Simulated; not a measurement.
Consider the formal exchange of groups at a B–C bond: `CCCBN` + `N=C(O)S` → `N=C(O)BN` + `CCCS`.

Gas-phase electronic energies from the program, PBE0-D4/def2-TZVP geometries. CCSD(T)/CBS is the MP2 limit (def2-TZVPP, def2-QZVPP) plus CCSD(T) − MP2 in def2-TZVPP, frozen cores. DFT in def2-TZVPP. B3LYP here is the variant with VWN-RPA as its local correlation; programs differ in this. Each species was taken in one conformer, which may not be the lowest.

```csv
level,ΔE (eV)
B3LYP,-0.12
CCSD(T)/def2-TZVPP,-0.16
HF/def2-QZVPP,-0.17
CCSD/CBS(def2),-0.18
```

Question: What does CCSD(T)/CBS give? (An estimate is asked.)

Answer: The calculation gave: -0.18 eV. The listed levels differ from it by 0.06, 0.02, 0.01, 0.00 eV.

Largest T1 diagnostic among the species: 0.014.

CCSD(T)/CBS has its own doubt, a few kJ/mol and more with outer-core shells, so smaller differences from it don't rank the levels.

Wall-clock times of runs on species here: PBE0-D4/def2-TZVP vibrational analysis (2 runs), 88 s to 2.8 min each. They ran on 2 threads of AMD EPYC 7R43 or Arm Neoverse V1. Shared hosts; development build.
